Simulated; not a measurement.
Computed with an electronic-structure code on PBE0-D4/def2-TZVP structures; ΔE is electronic, products minus reactants. CBS: MP2 limit from def2 TZ/QZ plus the TZ coupled-cluster correction, frozen cores. This one scheme is used for every species. DFT in def2-TZVPP. HSE06 is defined as in plane-wave codes. Each species was taken in one conformer, which may not be the lowest.

Reaction (ligand exchange at the Si–N bond): `O/C(Cl)=N/[SiH3]` + H–F → `F[SiH3]` + `N=C(O)Cl`

`O/C(Cl)=N/[SiH3]`:

Z-matrix (Å, degrees):
```
Si
N 1 1.734
H 1 1.481 2 107.3
H 1 1.486 2 110.7 3 -119.4
H 1 1.486 2 110.4 3 119.2
C 2 1.242 1 128.5 3 177.9
Cl 6 1.749 2 126.2 1 -0.0
O 6 1.331 2 125.3 1 179.9
H 8 0.968 6 105.9 2 0.0
```

H–F:

Z-matrix (Å, degrees):
```
F
H 1 0.920
```

`F[SiH3]`:

Z-matrix (Å, degrees):
```
Si
F 1 1.600
H 1 1.482 2 108.3
H 1 1.482 2 108.3 3 -120.0
H 1 1.482 2 108.3 3 120.0
```

`N=C(O)Cl`:

Z-matrix (Å, degrees):
```
C
O 1 1.330
Cl 1 1.737 2 109.8
N 1 1.250 2 123.7 3 -180.0
H 2 0.968 1 106.1 3 180.0
H 4 1.012 1 113.2 2 -179.9
```

```
             level  ΔE (kcal/mol)  difference from CCSD(T)/CBS
         revPBE-D4          -15.9                          2.3
         r2SCAN-D4          -18.9                         -0.7
            B97M-V          -19.8                         -1.6
           PBE0-D4          -17.3                          0.9
          BHLYP-D4          -19.5                         -1.3
           ωB97X-V          -19.5                         -1.3
               PBE          -18.5                         -0.3
            r2SCAN          -19.3                         -1.1
           r2SCAN0          -19.2                         -1.0
             HSE06          -18.5                         -0.3
             BHLYP          -21.7                         -3.5
           LC-ωPBE          -19.8                         -1.6
   CCSD/def2-TZVPP          -19.5                         -1.3
CCSD(T)/def2-TZVPP          -18.6                         -0.4
     HF/def2-QZVPP          -23.9                         -5.7
    CCSD/CBS(def2)          -19.2                         -1.0
       CCSD(T)/CBS          -18.2                            0
```

Largest T1 diagnostic among the species: 0.013.

The D4 term adds +2.5 kcal/mol with B3LYP and +1.4 kcal/mol with PBE0; it sums over pairs of atoms, weighted by their polarisabilities, and B3LYP, whose exchange is more repulsive, gets the larger term. In def2-TZVPP, CCSD(T) changes the Hartree–Fock value by +5.0 kcal/mol (the triples alone add +1.0 kcal/mol) and MP2 changes it by +6.2 kcal/mol.

CCSD(T)/CBS has its own doubt, a few kJ/mol and more with outer-core shells, so smaller differences from it don't rank the levels.

B3LYP here is the variant with VWN-RPA as its local correlation; programs differ in this.

Wall-clock times of runs on species here (2 to 9 atoms): PBE-D4/def2-TZVPP single point (4 runs), 0.2 to 2.4 s each; PBE0-D4/def2-TZVPP single point (4 runs), 0.15 to 2.9 s each; r2SCAN-D4/def2-TZVPP single point (4 runs), 0.5 to 4.8 s each; B97M-V/def2-TZVPP single point (4 runs), 0.45 to 8 s each; MP2/def2-QZVPP single point (2 runs), 10 to 17 s each; PBE0-D4/def2-TZVP vibrational analysis (4 runs), 1.2 s to 2 min each. They ran on 2 to 4 threads of Arm Neoverse V1 (where recorded). Some hosts were shared with other jobs. The program was a development build.
